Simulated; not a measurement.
Polarisability of the thorium ion Th6+, [Hg] 6p4, at imaginary frequency. Calculated with a radial shooting solver on a logarithmic mesh with Libxc functionals: non-relativistic Kohn-Sham, LB94 model potential, spin-polarised, spherical densities, point nucleus; open shells are filled with parallel spins first (spin-orbit coupling, left out, can overturn this in heavy ions); relativity is left out, which matters for an element this heavy. Response by self-consistent Sternheimer equations with the Hartree and adiabatic LDA kernel.

w (hartree),alpha1(iw) (bohr^3)
0.00266,6.064
0.0143,6.063
0.0360,6.057
0.0697,6.037
0.118,5.986
0.186,5.875
0.280,5.656
0.413,5.261
0.605,4.617
0.892,3.707
1.35,2.649
2.12,1.666
3.59,0.9021
6.94,0.3703
17.5,0.09216

Static values: alpha1 = 6.064 bohr^3 (0.8986 angstrom^3; uncoupled 10.84). C6 = 33.74, triple-dipole C9 = 143.0 atomic units. One-pole (London) frequency 4 C6 / (3 alpha1^2) = 1.223 hartree, against 3.127 for minus the highest occupied eigenvalue.

Timing: the calculation behind this took 1.7 s (wall time) on one thread (processor not recorded).
